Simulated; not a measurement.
Reactions of `CCB(N)O`.

Computed with an electronic-structure code on PBE0-D4/def2-TZVP structures; ΔE is electronic, products minus reactants. CBS: MP2 limit from def2 TZ/QZ plus the TZ coupled-cluster correction, frozen cores. This one scheme is used for every species, atoms too. Functionals use def2-TZVPP. No spin–orbit coupling; open shells (•) take unrestricted orbitals. Spin–orbit coupling would lower the free atoms: a little for B, C, O. Elements past krypton have def2 core potentials. Bonds to In, Zn are less sure, by a few kJ/mol each and by 10 to 20 or more in all where they break to atoms, as the def2 sets lack core-valence functions. Scalar relativity is left out up to krypton. One conformer a species, not always the lowest.

```tsv
reaction	PBE-D4 (kcal/mol)	B2PLYP (kcal/mol)
`CCB(N)O` + `FC1C=C1` → `NB(O)C1C=C1` + `CCF`	5.6	4.6
`CCB(N)O` + `C[S][Zn][SH]` → `CCB(O)S` + `C[S][Zn][NH2]`	25.5	27.0
`CCB(N)O` + `NCF` → `NB(O)NCF` + `CC`	-19.4	-20.7
`CCB(N)O` → `BNCOC`	64.8	65.9
`CCB(N)O` + `C#CC` → `NBO` + `CC#CCC`	0.7	1.0
`CCB(N)O` + H₂S → `CCB(N)S` + H₂O	8.2	11.2
`CCB(N)O` + `[OH][In]([OH])[OH]` → `NB(O)O` + `C[CH2][In]([OH])[OH]`	-18.5	-19.2
`CCB(N)O` + NH₃ → `NCB(N)O` + CH₄	2.1	2.9
`CCB(N)O` + `O[SiH3]` → `CCB(O)O[SiH3]` + NH₃	-7.7	-8.2
`CCB(N)O` → B• + 2 C• + 8 H• + N• + O•	1267.8	1233.9
```

Task: Give the CCSD(T)/CBS values in the same order. (Estimate.)

Result: Computed: 4.3, 27.0, -20.0, 67.6, 2.4, 9.0, -18.9, 4.0, -8.9, 1241.8 kcal/mol.

Largest T1 diagnostic: 0.017, for `[OH][In]([OH])[OH]`.

Wall-clock times of runs on species here (3 to 15 atoms): PBE-D4/def2-TZVPP single point (25 runs), 0.2 to 23 s each on 2 to 4 threads, plus one NVIDIA H100 GPU for one of the runs; PBE0-D4/def2-TZVP vibrational analysis (22 runs), 0.8 s to 4.6 min each on 2 to 4 threads. They ran on various AMD EPYC, Arm Neoverse and Intel Xeon processors (where recorded). Some hosts and some GPUs were shared, so the times are rough. The program was a development build.
